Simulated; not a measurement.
Yb XVIII, 53 electrons, occupied as [Ar] 3d10 4s2 4p5 4d10 4f7 5d1 (not the ground configuration).

Calculated with a radial shooting solver on a logarithmic mesh with Libxc functionals: scalar-relativistic Kohn-Sham, PW91, spin-unpolarised, spherical densities, finite nucleus; Fermi nuclear charge, rms radius 5.3108 fm.

Energy parts (Ry):
| part | energy |
|---|---|
| total | -27878.8891 |
| kinetic | 30392.0721 |
| electron-nucleus | -66907.0928 |
| Hartree | 9190.3885 |
| exchange-correlation | -554.2568 |

Orbitals (lengths in bohr, moments of r in powers of bohr; r(max) is where P^2 peaks):
\begin{tabular}{lrrr}
orbital & occ. & eigenvalue (Ry) & r(max) \\ \hline
1s & 2 & -4533.236 & 0.01237 \\
2s & 2 & -794.9040 & 0.07058 \\
2p & 6 & -704.5819 & 0.05755 \\
3s & 2 & -204.1418 & 0.1994 \\
3p & 6 & -176.8936 & 0.1965 \\
3d & 10 & -143.6917 & 0.1602 \\
4s & 2 & -64.59895 & 0.4508 \\
4p & 5 & -55.39606 & 0.4697 \\
4d & 10 & -43.27359 & 0.4784 \\
4f & 7 & -29.71330 & 0.4390 \\
5d & 1 & -20.86588 & 1.093 \\
\end{tabular}

The highest occupied level is 5d at -283.89 eV. Summed over all electrons, <r^2> = 9.905 bohr^2, which gives a Langevin (diamagnetic) susceptibility term of -7.84 x 10^-6 cm^3/mol. The electron density at the nucleus is 1.085e+06 e/bohr^3 (large components only). The density falls to 0.001 e/bohr^3 at r = 2.07 bohr.

Time and hardware: the calculation behind this took 0.16 s (wall time) on one thread (processor not recorded).
